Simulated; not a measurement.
Th V, configuration [Xe] 4f14 5d10 6s1.5 6p6 5f0.5 (fractional occupations, a model configuration).

All-electron calculation, non-relativistic Kohn-Sham, exchange-only B88, spin-polarised, spherical densities, point nucleus; open shells are filled with parallel spins first (spin-orbit coupling, left out, can overturn this in heavy ions); relativity is left out, which matters for an element this heavy. Program: a radial shooting solver on a logarithmic mesh with Libxc functionals.

Energy parts (hartree):
| part | energy |
|---|---|
| total | -24356.9324 |
| kinetic | 24356.9324 |
| electron-nucleus | -57680.0888 |
| Hartree | 9381.0788 |
| exchange | -414.8548 |

Orbitals (lengths in bohr, moments of r in powers of bohr; r(max) is where P^2 peaks):
| orbital | occ. | eigenvalue (hartree) | <1/r> | r(max) | <r> |
|---|---|---|---|---|---|
| 1s up | 1 | -3527.991 | 89.44 | 0.01116 | 0.01680 |
| 1s down | 1 | -3527.990 | 89.44 | 0.01116 | 0.01680 |
| 2s up | 1 | -609.7979 | 21.19 | 0.06041 | 0.07040 |
| 2s down | 1 | -609.7973 | 21.19 | 0.06041 | 0.07040 |
| 2p up | 3 | -589.5303 | 21.23 | 0.04676 | 0.05938 |
| 2p down | 3 | -589.5297 | 21.23 | 0.04676 | 0.05938 |
| 3s up | 1 | -153.2507 | 8.321 | 0.1635 | 0.1756 |
| 3s down | 1 | -153.2479 | 8.321 | 0.1635 | 0.1756 |
| 3p up | 3 | -143.3895 | 8.285 | 0.1533 | 0.1666 |
| 3p down | 3 | -143.3869 | 8.285 | 0.1533 | 0.1666 |
| 3d up | 5 | -124.9616 | 8.233 | 0.1196 | 0.1445 |
| 3d down | 5 | -124.9596 | 8.233 | 0.1196 | 0.1445 |
| 4s up | 1 | -38.95474 | 3.747 | 0.3579 | 0.3766 |
| 4s down | 1 | -38.95278 | 3.747 | 0.3579 | 0.3766 |
| 4p up | 3 | -34.44818 | 3.669 | 0.3548 | 0.3765 |
| 4p down | 3 | -34.44612 | 3.669 | 0.3548 | 0.3765 |
| 4d up | 5 | -26.05939 | 3.514 | 0.3428 | 0.3740 |
| 4d down | 5 | -26.05711 | 3.514 | 0.3428 | 0.3740 |
| 4f up | 7 | -14.48354 | 3.265 | 0.2928 | 0.3638 |
| 4f down | 7 | -14.48058 | 3.265 | 0.2928 | 0.3637 |
| 5s up | 1 | -9.39613 | 1.719 | 0.7433 | 0.7855 |
| 5s down | 1 | -9.38387 | 1.720 | 0.7431 | 0.7851 |
| 5p up | 3 | -7.68909 | 1.628 | 0.7683 | 0.8217 |
| 5p down | 3 | -7.67567 | 1.630 | 0.7682 | 0.8211 |
| 5d up | 5 | -4.73128 | 1.425 | 0.8330 | 0.9221 |
| 5d down | 5 | -4.71454 | 1.427 | 0.8325 | 0.9209 |
| 6s up | 1 | -2.43759 | 0.7589 | 1.583 | 1.701 |
| 6s down | 0.5 | -2.40928 | 0.7568 | 1.584 | 1.705 |
| 6p up | 3 | -1.93577 | 0.6848 | 1.722 | 1.873 |
| 6p down | 3 | -1.91047 | 0.6813 | 1.726 | 1.881 |
| 5f up | 0.5 | -1.49643 | 0.9671 | 1.066 | 1.343 |
| 5f down | 0 | -1.47217 | 0.9684 | 1.063 | 1.343 |

The highest occupied level is 5f up at -40.720 eV. Spin moment in Bohr magnetons: 1. The density falls to 0.001 e/bohr^3 at r = 3.60 bohr. Virial ratio -V/T = 2.00000. Summed over all electrons, <r^2> = 50.58 bohr^2, which gives a Langevin (diamagnetic) susceptibility term of -40.1 x 10^-6 cm^3/mol. The spin density at the nucleus is 39.83 e/bohr^3 (1s 0.08, 2s 0.01, 3s -0.05, 4s 0.02, 5s -0.48, 6s 40.25).

The calculation behind this needed 0.3 s on one thread (processor not recorded).
